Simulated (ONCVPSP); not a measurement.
Building the ONCV potential for thallium (Tl) (PBE, non-relativistic).

* Element: Tl
* Generator: ONCVPSP 4.0.1
* Type: optimised norm-conserving Vanderbilt (ONCV)
* Functional: PBE
* Relativity: non-relativistic
* Frozen core: [Xe] 4f14
* Valence charge: 13
* Reference configuration: 5d10 (charge +3)
* Partial waves: s scattering state at 0.32 Ha: rc 1.25 bohr, ncon 3, nbas 6, qcut 5.4 1/bohr, 1 projector; p scattering state at 0.03 Ha: rc 1.40 bohr, ncon 5, nbas 8, qcut 5.6 1/bohr, 1 projector; 5d: rc 1.25 bohr, ncon 4, nbas 7, qcut 7.3 1/bohr, 1 projector; f scattering state at 0.42 Ha: rc 1.15 bohr, ncon 4, nbas 7, qcut 9 1/bohr, 3 projectors, debl 1 Ha
* Local potential: polynomial inside 0.90 bohr (lpopt 5, dvloc0 1 Ha)
* Core correction: none

All-electron outer shells of the reference configuration (PBE, non-relativistic, ld1.x):

```json
{"shell": "5d", "level (eV)": "-45.40", "outermost node (bohr)": "0.54", "outermost maximum (bohr)": "1.10"}
```

(1) Does this generation succeed?

Results:

(1) No. ONCVPSP 4.0.1 stopped with "ERROR pspot: first pseudo wave function has node, program will stop": the optimised pseudo-wave of the first projector has a node, so the radial equation cannot be inverted for a potential. It happened in the s channel.

The ONCVPSP run behind this lasted 0.25 s of wall time on one thread (processor not recorded).
